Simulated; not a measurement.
Basis sets compared for LaCp2F(THF) (C₁₄H₁₈FLaO). The state is a singlet with charge 0. Geometry PBE-D4/def2-SVP. The program on 2 threads of AMD EPYC 7R13 on a shared host and a share (18 GiB) of an NVIDIA H100 80GB HBM3; times are rough, and most runs start from earlier orbitals.

```tsv
atom	x (Å)	y (Å)	z (Å)
La1	-1.3109	-0.0107	-0.0684
C2	-2.6754	1.7939	1.6393
C3	-2.8658	2.3338	0.3292
C4	-1.6157	2.8362	-0.1255
C5	-0.6511	2.6153	0.9062
C6	-1.3083	1.9819	1.9992
H7	-3.4561	1.3594	2.2792
H8	-3.8123	2.3632	-0.2284
H9	-1.4307	3.3224	-1.0932
H10	0.4020	2.9287	0.8800
H11	-0.8494	1.6964	2.9556
C12	-2.1064	-2.4580	1.1197
C13	-1.5537	-1.7062	2.2016
C14	-0.1448	-1.6257	2.0057
C15	0.1720	-2.3299	0.8038
C16	-1.0384	-2.8489	0.2597
H17	-3.1660	-2.7207	0.9887
H18	-2.1118	-1.2855	3.0491
H19	0.5725	-1.1419	2.6841
H20	1.1806	-2.4893	0.3959
H21	-1.1356	-3.4469	-0.6567
F22	-2.1190	-0.3708	-2.0737
O23	1.0200	0.2937	-1.0973
C24	1.3252	-0.3941	-2.3471
C25	2.8314	-0.2256	-2.5239
C26	3.3269	-0.2320	-1.0691
C27	2.2378	0.5691	-0.3579
H28	0.7082	0.0591	-3.1474
H29	1.0352	-1.4642	-2.2430
H30	3.2748	-1.0297	-3.1427
H31	3.0611	0.7461	-3.0102
H32	3.3628	-1.2704	-0.6765
H33	4.3316	0.2157	-0.9415
H34	2.0791	0.2715	0.6995
H35	2.4299	1.6642	-0.3939
```

In the def2 sets La takes a core potential; there is no spin–orbit coupling. Single mean-field runs in def2-TZVP are fitted with def2-universal-jkfit.

```json
{"level": "PBE-D4/def2-SVP", "functions": "346", "energy (Eh)": "-749.7791", "HOMO (eV)": "-5.11", "LUMO (eV)": "-1.07", "wall time": "5.5 s"}
{"level": "PBE0-D4/def2-SVP", "functions": "346", "energy (Eh)": "-749.8315", "HOMO (eV)": "-6.13", "LUMO (eV)": "-0.28", "wall time": "6.5 s"}
```

Question: Estimate the rows for PBE-D4/def2-TZVP, PBE0-D4/def2-TZVP.

Answer: 
```
            level  functions  energy (Eh)  HOMO (eV)  LUMO (eV)  wall time
 PBE-D4/def2-TZVP        644    -750.5573      -5.15      -1.17      5.5 s
PBE0-D4/def2-TZVP        644    -750.6011      -6.12      -0.36      6.5 s
```
